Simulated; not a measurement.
Isolated molecules relaxed with PBE0-D4/def2-TZVP; ΔE leaves out vibrations. CCSD(T)/CBS is the MP2 limit (def2-TZVPP, def2-QZVPP) plus CCSD(T) − MP2 in def2-TZVPP, frozen cores. This one scheme is used for every species. Functionals use def2-TZVPP. One conformer a species, not always the lowest.

`BB(C)F` + `C#CC[SiH3]` → `BB(C)C[SiH3]` + `C#CF`  (formal exchange of groups at a B–F bond)

```
             level  ΔE (eV)  difference from CCSD(T)/CBS
            PBE-D4     2.25                        -0.22
         r2SCAN-D4     2.37                        -0.10
           PBE0-D4     2.32                        -0.15
           ωB97M-V     2.40                        -0.07
               PBE     2.29                        -0.18
              PBE0     2.36                        -0.11
     HF/def2-TZVPP     2.68                         0.21
CCSD(T)/def2-TZVPP     2.46                        -0.01
      HF/CBS(def2)     2.68                         0.21
     MP2/CBS(def2)     2.54                         0.07
       CCSD(T)/CBS     2.47                            0
```

Largest T1 diagnostic among the species: 0.013.

From PBE to PBE0 (25 % exact exchange), in def2-TZVPP and without D4, ΔE moves by +0.07 eV. In def2-TZVPP, CCSD(T) changes the Hartree–Fock value by −0.22 eV (the triples alone add −0.03 eV) and MP2 changes it by −0.15 eV. The D4 term adds −0.07 eV with B3LYP and −0.04 eV with PBE0; it sums over pairs of atoms, weighted by their polarisabilities, and B3LYP, whose exchange is more repulsive, gets the larger term.

B3LYP here is the variant with VWN-RPA as its local correlation; programs differ in this.

CCSD(T)/CBS has its own doubt, a few kJ/mol and more with outer-core shells, so smaller differences from it don't rank the levels.

Wall times of runs on species here (4 to 15 atoms): PBE-D4/def2-TZVPP single point (4 runs), 1.2 to 2.1 s each on 2 to 4 threads; B97M-V/def2-TZVPP single point (3 runs), 5.5 to 12 s each on 2 threads; MP2/def2-QZVPP single point (3 runs), 14 to 16 s each on 2 to 4 threads; PBE0-D4/def2-TZVP vibrational analysis (3 runs), 20 s to 1.9 min each on 2 threads. They ran on various AMD EPYC processors. The hosts were shared, so the times are rough. The program was a development build.
